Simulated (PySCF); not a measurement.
**Magnetic susceptibility: SMILES C(CC)C1=COC1=O, C$_{6}$H$_{8}$O$_{2}$**

Geometry:
```csv
atom,x (Å),y (Å),z (Å)
C1,2.450,0.230,-0.020
C2,1.056,0.136,0.588
C3,0.004,-0.194,-0.479
C4,-1.354,-0.210,0.104
C5,-2.347,-1.074,0.343
O6,-3.228,-0.158,0.976
C7,-2.232,0.814,0.769
O8,-2.237,1.956,1.062
H9,2.488,1.022,-0.764
H10,3.185,0.447,0.750
H11,2.722,-0.707,-0.501
H12,0.797,1.084,1.061
H13,1.041,-0.639,1.358
H14,0.214,-1.167,-0.929
H15,0.048,0.569,-1.261
H16,-2.614,-2.101,0.199
```

The calculation used GIAO BHandHLYP/pcSseg-1 magnetisability, rotational g tensor and spin-rotation constants, non-relativistic, gas phase (PySCF). Geometry: GFN2-xTB.

Q: How diamagnetic is it, and how anisotropic?

A: Isotropic -1066 × 10⁻³⁰ J/T², or -64.2 × 10⁻⁶ cm³/mol; principal values -1148, -1119, -929 × 10⁻³⁰ J/T², anisotropy 206 × 10⁻³⁰ J/T² (root of half the summed squared differences of the principal values). The susceptibility is in cgs units.

Q: Split it along the inertial axes a, b, c into diamagnetic and paramagnetic parts about the centre of mass, with the quadrupole moment.

A: 
```csv
axis,χ (10⁻⁶ cm³/mol),diamagnetic (10⁻⁶ cm³/mol),paramagnetic (10⁻⁶ cm³/mol),summed x² of all electrons (Å²),quadrupole Θ (D Å)
a,-68.9,-361.9,293.0,248.4,-5.62
b,-56.1,-1144.8,1088.6,63.9,+3.26
c,-67.5,-1324.9,1257.5,21.4,+2.35
```
Anisotropies 2χaa − χbb − χcc = -14.2 and 2χbb − χaa − χcc = +24.1 × 10⁻⁶ cm³/mol. Θ is traceless in Buckingham's convention.

Q: And the rotational g tensor?

A: 
```tsv
axis	rotational constant (GHz)	g	nuclear part	electronic part
a	4.4868	-0.0320	0.5855	-0.6175
b	1.1599	-0.0181	0.5751	-0.5932
c	0.9793	-0.0098	0.5687	-0.5786
```
Asymmetric top; isotopes 12C, 1H, 16O; no vibrational averaging.

Cost: the PySCF run behind this (16 atoms in its input) took 31 s of wall time on one thread of Arm Neoverse V2, with a peak memory of 0.78 GiB. The host was shared with other jobs, which can slow a run.
